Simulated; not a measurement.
`C[SiH](Cl)[SiH2]F` → `F[SiH2]Cl` + `C[SiH]` at 298.15 K and 1 bar (silylene formation by 1,1-elimination).

Computed with an electronic-structure code on PBE0-D4/def2-TZVP structures; ΔE is electronic, products minus reactants. CCSD(T)/CBS is the MP2 limit (def2-TZVPP, def2-QZVPP) plus CCSD(T) − MP2 in def2-TZVPP, frozen cores. This one scheme is used for every species. One conformer a species, not always the lowest.

| species | CCSD(T)/CBS energy (Eh) | H − E (kJ/mol) | S (J/(mol·K)) |
| --- | --- | --- | --- |
| `C[SiH](Cl)[SiH2]F` | -1179.51308 | 201.8 | 383.8 |
| `F[SiH2]Cl` | -849.96195 | 69.6 | 280.6 |
| `C[SiH]` | -329.46712 | 122.3 | 261.2 |

H − E and S are ideal-gas, rigid-rotor, harmonic terms from PBE0-D4/def2-TZVP, for one conformer and one mirror image of each species. 1 Eh = 2625.50 kJ/mol, R = 8.31446 J/(mol·K).

**Question.** By hand: ΔE, ΔH, ΔS and ΔG.

**Answer.** ΔE = (-849.96195) + (-329.46712) − (-1179.51308) = 0.08401 Eh = 220.6 kJ/mol. Δ(H − E) = 69.6 + 122.3 − 201.8 = -9.9, so ΔH = 210.7 kJ/mol. ΔS = 280.6 + 261.2 − 383.8 = 158.0 J/(mol·K). ΔG = 210.7 − 298.15 × (158.0)/1000 = 163.6 kJ/mol.

**Question.** By hand: the equilibrium constant, and the temperature at which ΔG would vanish if ΔH and ΔS stayed fixed.

**Answer.** log₁₀ K = −ΔG/(RT ln 10) = -28.7. ΔG = 0 at ΔH/ΔS = 1334 K.

The number of gas molecules changes by +1, which sets the sign of ΔS. A doubt of 5 kJ/mol in ΔE shifts log₁₀ K by 0.9 here. Other conformers and mirror images would add mixing entropy, several J/(mol·K) or more a flexible species. Modes under 60 cm⁻¹, often nearly free rotors, make the harmonic entropy too high. These are equilibria of isolated gas molecules and say nothing of rates. Largest T1 diagnostic: 0.012 (customary marks: 0.02 for closed shells, 0.045 for open ones).

Wall times of runs on species here (5 to 11 atoms): PBE0-D4/def2-TZVPP single point (3 runs), 0.9 to 4.8 s each on 2 to 4 threads; PBE0-D4/def2-TZVP relaxation (3 runs), 9 to 37 s each on 2 to 4 threads; PBE0-D4/def2-TZVP vibrational analysis (3 runs), 21 s to 3.8 min each on 2 to 4 threads; CCSD(T)/def2-QZVPP single point (2 runs), 14 s to 3.9 min each on 2 threads, plus one NVIDIA H100 GPU for one of the runs. They ran on AMD EPYC 7R13 or Arm Neoverse V1 (where recorded). Some hosts and some GPUs were shared with other jobs. The program was a development build.
